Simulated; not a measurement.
A geometry optimisation was started from the structure below. [WF4(OH)]+, multiplicity 1.

```xyz
7

W     -0.1541    -0.3138    -0.0310
F      1.4063    -1.2000    -0.3367
F     -0.7593    -0.1404     1.7144
F     -1.2293     0.1452    -1.3843
F     -0.9753    -1.9225    -0.0179
O      0.6532     1.2843     0.0113
H      1.0585     2.1472     0.0441
```
Charge +1, spin multiplicity 1.

### Question
Describe the outcome of relaxing it with PBE0/def2-TZVP with def2 ECPs, unrestricted.

### Answer
After 6 energy evaluations the energy has fallen by 2.57 kcal/mol and the intended bonds are there, in a shape that is trigonal bipyramidal, trans F/O. The end point (C3v): minimum.

Final geometry:
```xyz
7

W     -0.1631    -0.3253    -0.0050
F      1.3833    -1.1675    -0.3260
F     -0.7409    -0.1329     1.6780
F     -1.2180     0.1521    -1.3699
F     -0.9757    -1.9467    -0.0293
O      0.6401     1.2771     0.0192
H      1.0743     2.1431     0.0328
```

No other multiplicity that converged ends lower. At the end point <S²> = 0.00. Spin–orbit coupling is left out, which matters for heavy atoms. Bonds are judged by distance (1.2 times the sum of covalent radii, 1.32 for bridging hydrogen, 1.5 where pieces are held stiffly; atoms across a flat four-ring of two O, N, S or halogen bridges, and doubly bridged s-block atoms, are not joined).
